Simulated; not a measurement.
Results of a calculation; reference values are marked as such.
Ionisation of neutral curium, [Rn] 5f7 6d1 7s2, to Cm+, [Rn] 5f7 7s2, under several functionals. Scalar-relativistic Kohn-Sham, spin-polarised, spherical densities, finite nucleus; open shells are filled with parallel spins first (spin-orbit coupling, left out, can overturn this in heavy ions); a radial shooting solver on a logarithmic mesh with Libxc functionals.

functional                                        E(Cm) (hartree)  Exc (hartree)  IE (eV)  -e(HOMO) (eV)  <r> HOMO (bohr)  IE error (eV)
LDA (Slater exchange, Perdew-Wang correlation)        -31184.3269      -494.9349    5.864          2.606            3.035         -0.128
PBEsol                                                -31192.1264      -502.6531    5.710          2.491            3.042         -0.282
RPBE                                                  -31200.3160      -510.7923    5.597          2.415            3.066         -0.396
LDA (Slater exchange, Perdew-Zunger correlation)      -31184.3318      -494.9390    5.842          2.583            3.042         -0.150
revPBE                                                -31200.0882      -510.5631    5.607          2.416            3.060         -0.386
BLYP                                                  -31200.8224      -511.2426    5.461          2.229            3.086         -0.531
Wu-Cohen GGA                                          -31197.7013      -508.1634    5.724          2.496            3.038         -0.268
PBE                                                   -31199.5153      -509.9797    5.666          2.458            3.059         -0.326
exchange-only LDA                                     -31174.0981      -484.6099    4.950          1.831            3.107         -1.042

NIST Atomic Spectra Database: 5.992 eV (measured). Closest: LDA (Slater exchange, Perdew-Wang correlation). The Delta-SCF values span 0.91 eV, the total energies 26.72 hartree. The highest occupied level is 6d. Open shells are spherical and high-spin; term and fine-structure splittings are not resolved. Spin-orbit splitting is averaged out at the scalar-relativistic level.

Time and hardware: 18 timed runs behind this needed 0.35 to 0.39 s of wall time each (median 0.38 s), on one thread (processor not recorded).
